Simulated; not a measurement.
The numbers below are computed, except where a source is named.
Orbital eigenvalues (eV) of neutral seaborgium, [Rn] 5f14 6d4 7s2, at several levels of relativity; Dirac values are averaged over j with weights 2j + 1. Spin-unpolarised spherical Kohn-Sham, PBE, point nucleus unless stated (finite: rms radius 5.9666 fm), a radial shooting solver on a logarithmic mesh with Libxc functionals. A level marked "c x" has the speed of light scaled by that factor and shares open shells by 2j + 1; other Dirac levels either fill j = l - 1/2 first or share by 2j + 1.

shell,non-rel.,scalar-rel.,"Dirac, c x 2","Dirac, c x 5","change of magnitude, last against first (%)"
4p,-1561.9,-1755.0,-1609.8,-1569.1,+0.47
4d,-1253.3,-1248.9,-1252.6,-1253.3,0.00
4f,-819.68,-757.51,-804.57,-817.32,-0.29
5s,-393.77,-582.08,-426.02,-398.55,+1.21
5p,-324.22,-371.88,-336.10,-326.01,+0.55
5d,-199.08,-193.16,-197.79,-198.89,-0.10
6s,-56.392,-91.231,-61.822,-57.182,+1.40
5f,-44.517,-29.649,-40.881,-43.942,-1.29
6p,-35.829,-40.272,-36.999,-35.998,+0.47
6d,-6.3357,-3.6546,-5.6960,-6.2340,-1.60
7s,-4.3443,-6.9019,-4.6952,-4.3937,+1.14
7p (empty),-1.4868,-1.1689,-1.4262,-1.4767,-0.68

Timing: 4 timed runs behind this took 0.16 to 0.25 s of wall time each, on one thread (processor not recorded).
